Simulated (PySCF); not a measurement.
This PySCF input asks for the NMR shieldings of SMILES [CH3][Ge@@H]1[C](Cl)=C[C@H]1Cl, C4H6Cl2Ge; the geometry comes from GFN2-xTB.

```python
import basis_set_exchange as bse
import numpy as np
from pyscf import gto, dft
from pyscf.prop import nmr

atoms = """
C     2.187594    0.133948    0.432517
Ge    0.512154   -0.108766   -0.605124
C    -0.977210    1.171651   -0.322707
Cl   -1.269379    2.839291   -0.534466
C    -1.821122    0.274182    0.192467
C    -1.107504   -1.040136    0.198176
Cl   -1.878252   -2.210080   -0.907048
H     2.774564    0.940491    0.003339
H     1.946849    0.383026    1.462261
H     2.778211   -0.777718    0.415104
H     0.754347   -0.496846   -2.051380
H    -2.836781    0.415583    0.527235
H    -1.067859   -1.524142    1.171899
"""
names = dict.fromkeys(["C", "Ge", "Cl", "H"], "pcSseg-1")
basis = {el: gto.basis.parse(bse.get_basis(n, elements=[el], fmt="nwchem")) for el, n in names.items()}
mol = gto.M(atom=atoms, basis=basis, charge=0, verbose=0)
mf = dft.RKS(mol, xc="PBE0")
mf.grids.level = 2
mf.grids.alignment = dft.numint.BLKSIZE   # the property module wants whole blocks of grid points
mf.conv_tol = 1e-9
mf.kernel()

calc = nmr.RKS(mf)   # GIAO
C = mf.mo_coeff
Co = C[:, mf.mo_occ > 0]
resp = mf.gen_response(singlet=True, hermi=2)
def vind(x):   # induced exchange potential for any number of trial vectors
    d = np.einsum("pi,xij,qj->xpq", C, 2 * x.reshape(-1, C.shape[1], Co.shape[1]), Co, optimize=True)
    return np.einsum("xpq,pi,qj->xij", resp(d - d.transpose(0, 2, 1)), C, Co, optimize=True).ravel()
mo1, _ = nmr.rhf.solve_mo1(calc, with_cphf=vind)
sigma = calc.kernel(mo1)
for i, s in enumerate(sigma):   # ppm
    w = np.linalg.eigvalsh((s + s.T) / 2)
    print("%2d %-2s iso %8.1f  s11 %8.1f  s22 %8.1f  s33 %8.1f" % (i, mol.atom_pure_symbol(i), w.mean(), *w))
```

Task: What does it print?

Result: 
```
 0 C  iso    185.8  s11    179.4  s22    183.6  s33    194.4
 1 Ge iso   1311.4  s11   1211.2  s22   1339.7  s33   1383.4
 2 C  iso     28.1  s11    -68.9  s22     38.5  s33    114.6
 3 Cl iso    696.8  s11    472.0  s22    681.7  s33    936.6
 4 C  iso     30.8  s11    -77.2  s22     53.7  s33    115.8
 5 C  iso    130.9  s11    103.9  s22    131.1  s33    157.6
 6 Cl iso    800.4  s11    610.4  s22    735.4  s33   1055.5
 7 H  iso     30.9  s11     25.8  s22     28.0  s33     39.0
 8 H  iso     30.9  s11     25.9  s22     28.7  s33     38.2
 9 H  iso     30.8  s11     25.9  s22     27.9  s33     38.8
10 H  iso     26.2  s11     20.2  s22     22.2  s33     36.1
11 H  iso     25.1  s11     22.7  s22     24.8  s33     27.7
12 H  iso     27.2  s11     21.6  s22     27.8  s33     32.1
```

These numbers come from an equivalent density-fitted implementation of the same equations, which agrees with the script to about 0.01 ppm for H and up to a few tenths of a ppm for heavy atoms, so last digits may differ.

Relativistic effects, spin–orbit coupling among them, are left out; they matter for Ge and for the light atoms bonded to it.

Size and cost of the density-fitted run: 187 basis functions, 54 s wall time on 1 thread of an Arm Neoverse N1, shared host; peak memory 0.98 GiB.
